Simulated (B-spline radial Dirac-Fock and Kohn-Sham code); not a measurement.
## Neutral fermium: differential elastic cross section for electrons at 3 keV

Calculated with a radial B-spline solver, using relativistic (Dirac) partial waves in the static field of the Dirac-Fock atom with Furness-McCarthy exchange, without polarisation or absorption potentials.

```csv
θ (°),dσ/dΩ (a₀²/sr),Sherman function
0,370,0.000
1,320,0.000
2,221,0.000
3,138,0.000
5,56.3,0.000
7,26.4,0.000
10,9.76,0.001
15,2.99,0.007
20,1.41,0.013
25,0.794,0.006
30,0.487,-0.018
40,0.226,-0.067
50,0.139,0.012
60,0.0935,0.155
70,0.0556,0.183
80,0.0312,-0.108
90,0.0319,-0.371
100,0.0520,-0.161
110,0.0656,0.038
120,0.0494,0.214
130,0.0140,0.585
140,0.00853,-0.481
150,0.0824,-0.220
160,0.233,-0.103
170,0.388,-0.043
180,0.453,0.000
```

The total elastic cross section is 7.25 a₀², the first transport cross section 0.995 a₀² and the second, weighted with (3/2) sin²θ, 1.04 a₀². The mean deflection is ⟨1 − cos θ⟩ = 0.137, and 5.8 % of the collisions scatter beyond 90°.

On this grid of angles the cross section has minima near 80°, 140°.

Phase shifts modulo π (rad) for κ = −1 to −5: 1.025, -1.191, 0.115, -1.534, 0.284.
